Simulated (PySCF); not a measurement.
Intended: H10GeSi3 (SMILES [SiH3][GeH]([SiH3])[SiH3]), singlet, geometry from GFN2-xTB, PySCF with CASSCF(10,8)/STO-3G.

Input for PySCF:
```python
from pyscf import gto, scf, mcscf
import numpy

mol = gto.M(
    atom='''
Ge   -0.126648    0.114876    0.295960
Si    0.040638    2.067922   -1.008466
Si   -1.745908   -1.442706   -0.408993
Si    1.952672   -0.850912    0.831184
H    -0.662258    0.616411    1.644742
H     0.580534    1.733403   -2.329857
H     0.941971    3.054948   -0.408740
H    -1.252468    2.722899   -1.218934
H    -3.080876   -0.855196   -0.542450
H    -1.854411   -2.576405    0.512768
H    -1.373831   -1.983689   -1.719795
H     2.599790   -1.330459   -0.393949
H     2.869198    0.101277    1.462515
H     1.821455   -1.999482    1.730817
''',
    basis='sto-3g',
    charge=0,
    spin=0,
    verbose=3,
)

mf = scf.RHF(mol)
mf.kernel()
mc = mcscf.CASSCF(mf, 8, 10)
mc.fix_spin_(ss=0.0)
mc.max_cycle_macro = 1
mc.kernel()
occ = numpy.linalg.eigvalsh(mc.fcisolver.make_rdm1(mc.ci, mc.ncas, mc.nelecas))[::-1]
ss = mc.fcisolver.spin_square(mc.ci, mc.ncas, mc.nelecas)[0]
print('natural occupations', occ.round(4), ' <S^2>', round(ss, 4))
```

What the program printed (banner, timings and long lists left out):

```
converged SCF energy = -2914.45793607504
CASSCF energy = -2914.47932504589
CASCI E = -2914.47932504589  E(CI) = -13.6485102290126  S^2 = 0.0000000
natural occupations [1.9999 1.9999 1.9898 1.9826 1.9824 0.018  0.0139 0.0135]  <S^2> 0.0
```

Question: What went wrong, and how is it mended?

Answer: max_cycle_macro is too small. The CASSCF stops after one macro-iteration, unconverged, at -2914.47933 Eh. The printed lines give no warning ("converged SCF energy" refers only to the RHF step), so check `mc.converged`, which is False here. Mend: leave the default.
```diff
 mc.fix_spin_(ss=0.0)
-mc.max_cycle_macro = 1
 mc.kernel()
```
The mended run converges to -2914.48712 Eh.
